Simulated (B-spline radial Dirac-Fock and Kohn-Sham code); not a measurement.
## Subshell photoionisation cross sections of Fm⁵⁺ against photon energy

System: Fm⁵⁺, [Rn] 5f9.

Model: Dirac-Hartree-Slater photoionisation with all multipoles and Dirac-Fock thresholds. Program: a radial B-spline solver. Values are in kb; a dash marks an energy below the computed threshold.

| hν (eV) | 3p1/2 | 3d3/2 | 3d5/2 | 4p1/2 | 4f7/2 |
| --- | --- | --- | --- | --- | --- |
| 761 | – | – | – | – | 2150 |
| 844 | – | – | – | – | 1920 |
| 911 | – | – | – | – | 1710 |
| 1530 | – | – | – | – | 547 |
| 1760 | – | – | – | – | 377 |
| 1880 | – | – | – | 14.9 | 314 |
| 2790 | – | – | – | 12.9 | 97.1 |
| 3550 | – | – | – | 10.6 | 44.8 |
| 4180 | – | – | – | 8.93 | 25.9 |
| 4500 | – | – | – | 8.18 | 20.1 |
| 5630 | – | 88.0 | 118 | 6.15 | 9.09 |
| 9350 | 9.22 | 20.6 | 26.1 | 2.83 | 1.35 |
| 12300 | 6.07 | 8.83 | 10.9 | 1.73 | 0.454 |
| 14500 | 4.56 | 5.24 | 6.36 | 1.27 | 0.232 |
| 93900 | 0.0635 | 0.00759 | 0.00732 | 0.0172 | 6.10e-05 |
| 124000 | 0.0306 | 0.00275 | 0.00256 | 0.00831 | 1.76e-05 |

At 124000 eV the multipoles beyond E1 give 29.8 % of 3p1/2, 57.8 % of 3d3/2, 60.6 % of 3d5/2, 29.5 % of 4p1/2, 75.6 % of 4f7/2.

Run: 13 s of CPU time on 1 thread of AMD EPYC 7571 (shared host), peak memory 0.45 GiB.
